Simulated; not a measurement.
This geometry of CH6BNO + ClH (12 atoms, charge 0, multiplicity 1) is a first-order saddle point.

The calculation used an electronic-structure code, RKS r2SCAN/def2-SVP.

```xyz
12
Properties=species:S:1:pos:R:3
B 0.013 -0.037 0.199
N -0.056 0.166 1.721
H -0.935 -0.071 2.178
H 0.744 -0.218 2.227
O 1.238 -0.490 -0.174
H 1.345 -0.537 -1.131
C -1.316 -0.098 -0.624
H -1.748 -1.115 -0.567
H -2.064 0.617 -0.252
H -1.149 0.128 -1.689
Cl 0.254 2.569 0.411
H 0.062 1.321 1.566
```

(1) Which two structures does it join? (They come from a converged band through this point; their orientation in space is the band's.)

(2) How far does it lie above each of them?

Answers

(1) Bonds broken: Cl11–H12. Bonds formed: B1–Cl11, N2–H12. CH6BNO + ClH becomes CH7BClNO.

Image 0:

```xyz
12
Properties=species:S:1:pos:R:3
B 0.052 -0.300 0.188
N -0.002 -0.109 1.613
H -0.872 -0.223 2.121
H 0.816 -0.320 2.177
O 1.304 -0.500 -0.323
H 1.310 -0.530 -1.286
C -1.258 -0.161 -0.677
H -2.110 -0.708 -0.241
H -1.549 0.905 -0.699
H -1.141 -0.494 -1.720
Cl -0.132 2.992 1.236
H -0.030 1.682 1.476
```

Image 8:

```xyz
12
Properties=species:S:1:pos:R:3
B 0.092 0.340 0.123
N -0.130 0.194 1.743
H -0.459 -0.745 1.985
H 0.776 0.350 2.193
O 1.144 -0.587 -0.091
H 1.361 -0.652 -1.027
C -1.303 0.112 -0.629
H -1.690 -0.914 -0.482
H -2.090 0.824 -0.327
H -1.172 0.247 -1.716
Cl 0.646 2.174 0.001
H -0.788 0.892 2.093
```

(2) 8.9 kcal/mol above the first and 14.5 kcal/mol above the second. This is the barrier of this one path; another mechanism may lie lower. The orbitals stay closed-shell, which can raise the energy where a bond breaks towards radicals; this wasn't checked here.

Time of the run: 2.8 min on 4 threads of Arm Neoverse V2, with other jobs on the host, peak memory 0.18 GiB.
